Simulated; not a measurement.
Species: Cm38+. Configuration: [Kr] 4d10 4f12.

Calculated with a radial shooting solver on a logarithmic mesh with Libxc functionals: scalar-relativistic Kohn-Sham, PBEsol, spin-polarised, spherical densities, finite nucleus; open shells are filled with parallel spins first (spin-orbit coupling, left out, can overturn this in heavy ions); Fermi nuclear charge, rms radius 5.8153 fm.

Energy parts (hartree):
| part | energy |
|---|---|
| total | -30432.5374 |
| kinetic | 36537.0210 |
| electron-nucleus | -74740.1586 |
| Hartree | 8220.1062 |
| exchange-correlation | -449.5060 |

Orbitals (lengths in bohr, moments of r in powers of bohr; <r^-3> diverges for s and p1/2):
1s down: occ. 1; eigenvalue (hartree) -4777.915; <1/r> 132.5; <r^4> 1.559e-07; <r^2> 0.0002318
1s up: occ. 1; eigenvalue (hartree) -4777.915; <1/r> 132.5; <r^4> 1.559e-07; <r^2> 0.0002318
2s up: occ. 1; eigenvalue (hartree) -947.9929; <1/r> 31.29; <r^4> 0.00002085; <r^2> 0.003440
2s down: occ. 1; eigenvalue (hartree) -947.9880; <1/r> 31.29; <r^4> 0.00002085; <r^2> 0.003440
2p up: occ. 3; eigenvalue (hartree) -784.8882; <1/r> 25.52; <r^4> 0.00001981; <r^-3> 57080; <r^2> 0.003146
2p down: occ. 3; eigenvalue (hartree) -784.8836; <1/r> 25.52; <r^4> 0.00001980; <r^-3> 57080; <r^2> 0.003146
3s up: occ. 1; eigenvalue (hartree) -278.1045; <1/r> 11.52; <r^4> 0.0007272; <r^2> 0.02196
3s down: occ. 1; eigenvalue (hartree) -278.0020; <1/r> 11.52; <r^4> 0.0007265; <r^2> 0.02195
3p up: occ. 3; eigenvalue (hartree) -233.1896; <1/r> 9.908; <r^4> 0.0008917; <r^-3> 14160; <r^2> 0.02390
3p down: occ. 3; eigenvalue (hartree) -233.0797; <1/r> 9.912; <r^4> 0.0008908; <r^-3> 14170; <r^2> 0.02389
3d up: occ. 5; eigenvalue (hartree) -196.8137; <1/r> 9.147; <r^4> 0.0006881; <r^-3> 1514; <r^2> 0.01993
3d down: occ. 5; eigenvalue (hartree) -196.7273; <1/r> 9.150; <r^4> 0.0006871; <r^-3> 1515; <r^2> 0.01991
4s up: occ. 1; eigenvalue (hartree) -105.7858; <1/r> 5.135; <r^4> 0.01339; <r^2> 0.09732
4s down: occ. 1; eigenvalue (hartree) -105.6377; <1/r> 5.132; <r^4> 0.01341; <r^2> 0.09739
4p up: occ. 3; eigenvalue (hartree) -90.75215; <1/r> 4.501; <r^4> 0.01827; <r^-3> 4016; <r^2> 0.1129
4p down: occ. 3; eigenvalue (hartree) -90.61518; <1/r> 4.498; <r^4> 0.01830; <r^-3> 4010; <r^2> 0.1130
4d up: occ. 5; eigenvalue (hartree) -76.69555; <1/r> 4.107; <r^4> 0.02111; <r^-3> 404.3; <r^2> 0.1190
4d down: occ. 5; eigenvalue (hartree) -76.56029; <1/r> 4.103; <r^4> 0.02117; <r^-3> 403.5; <r^2> 0.1191
4f up: occ. 7; eigenvalue (hartree) -62.50301; <1/r> 3.810; <r^4> 0.01901; <r^-3> 95.70; <r^2> 0.1076
4f down: occ. 5; eigenvalue (hartree) -62.34701; <1/r> 3.807; <r^4> 0.01910; <r^-3> 95.57; <r^2> 0.1079
5s up: occ. 0; eigenvalue (hartree) -53.72075; <1/r> 2.659; <r^4> 0.1492; <r^2> 0.3329
5s down: occ. 0; eigenvalue (hartree) -53.65168; <1/r> 2.656; <r^4> 0.1497; <r^2> 0.3335
5p up: occ. 0; eigenvalue (hartree) -47.84032; <1/r> 2.394; <r^4> 0.2028; <r^-3> 1440; <r^2> 0.3873
5p down: occ. 0; eigenvalue (hartree) -47.78110; <1/r> 2.391; <r^4> 0.2035; <r^-3> 1436; <r^2> 0.3880

The highest occupied level is 4f down at -1696.5 eV. The electron density at the nucleus is 9.617e+06 e/bohr^3 (large components only). For comparison, the ionisation energy in NIST's Atomic Spectra Database is 1650 eV (theoretical). In exact Kohn-Sham theory the highest level is minus the ionisation energy, but local and semilocal functionals leave it too shallow, through self-interaction and a potential that decays too fast; potentials with the right tail come closer. Spin moment in Bohr magnetons: 2. The density falls to 0.001 e/bohr^3 at r = 1.00 bohr. Summed over all electrons, <r^2> = 3.768 bohr^2, which gives a Langevin (diamagnetic) susceptibility term of -2.98 x 10^-6 cm^3/mol.

Time and hardware: the run behind this took 0.23 s of wall time on one thread (processor not recorded).
